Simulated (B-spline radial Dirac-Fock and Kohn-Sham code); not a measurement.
# How the binding energies of Am¹⁷⁺ add up

System: americium as Am¹⁷⁺, [Xe] 4f14 5d10; nuclear rms radius 5.9048 fm (A = 243).

Model: Dirac-Fock energy differences between relaxed states, corrected for Breit and QED terms. Program: a radial atomic solver. Correlation and solid-state effects are left out. Energies are counted from the vacuum level.

All terms are in eV, carry their sign (relaxation lowers the binding energy) and add up to the binding energy; ⟨r⟩ is the mean radius of the orbital in the initial state.

| subshell | −ε (Koopmans) | relaxation | Breit | QED | binding energy | ⟨r⟩ (bohr) |
| --- | --- | --- | --- | --- | --- | --- |
| K (1s) | 126237.8 | -99.34 | -536.95 | -287.49 | 125314.0 | 0.013 |
| L1 (2s) | 24328.9 | -56.25 | -67.83 | -48.58 | 24156.2 | 0.054 |
| L2 (2p1/2) | 23472.8 | -62.32 | -112.32 | -4.57 | 23293.6 | 0.043 |
| L3 (2p3/2) | 18973.6 | -55.58 | -58.48 | -6.52 | 18853.0 | 0.054 |
| M1 (3s) | 6536.9 | -28.68 | -13.65 | -11.42 | 6483.1 | 0.140 |
| M2 (3p1/2) | 6147.2 | -30.35 | -22.96 | -1.43 | 6092.5 | 0.131 |
| M3 (3p3/2) | 5091.4 | -26.71 | -11.17 | -1.78 | 5051.7 | 0.150 |
| M4 (3d3/2) | 4482.0 | -30.49 | -10.01 | 0.76 | 4442.3 | 0.130 |
| M5 (3d5/2) | 4273.3 | -29.30 | -6.64 | 0.25 | 4237.6 | 0.135 |
| N1 (4s) | 1982.2 | -10.11 | -3.25 | -3.08 | 1965.8 | 0.303 |
| N2 (4p1/2) | 1803.7 | -10.31 | -5.55 | -0.32 | 1787.5 | 0.301 |
| N3 (4p3/2) | 1519.6 | -8.55 | -2.34 | -0.43 | 1508.3 | 0.337 |
| N4 (4d3/2) | 1235.8 | -8.88 | -1.79 | 0.22 | 1225.4 | 0.332 |
| N5 (4d5/2) | 1183.7 | -8.37 | -0.96 | 0.09 | 1174.5 | 0.343 |
| N6 (4f5/2) | 809.0 | -9.31 | -0.14 | 0.21 | 799.8 | 0.329 |
| N7 (4f7/2) | 795.3 | -9.03 | 0.23 | 0.16 | 786.6 | 0.334 |
| O1 (5s) | 700.7 | -1.87 | -0.83 | -0.81 | 697.2 | 0.623 |
| O2 (5p1/2) | 626.2 | -1.78 | -1.35 | -0.07 | 623.0 | 0.642 |
| O3 (5p3/2) | 553.4 | -1.35 | -0.53 | -0.10 | 551.4 | 0.708 |
| O4 (5d3/2) | 437.3 | -1.17 | -0.32 | 0.06 | 435.8 | 0.762 |
| O5 (5d5/2) | 425.5 | -1.05 | -0.15 | 0.03 | 424.3 | 0.783 |

For the deepest level, K (1s), the Breit terms make up -0.428 % of the binding energy, QED -0.229 % and orbital relaxation -0.079 %.

Spin-orbit splittings: 2p 4440.6 eV, 3p 1040.7 eV, 3d 204.7 eV, 4p 279.2 eV, 4d 50.87 eV, 4f 13.20 eV, 5p 71.60 eV, 5d 11.52 eV.

Going to the tabulated ground configuration of the next ion removes an electron from O5 (5d5/2), computed at 424.3 eV. NIST lists 424 ± 3 eV as the ionisation energy of this species (theoretical), -0.33 eV from the computed value, within the stated uncertainty.
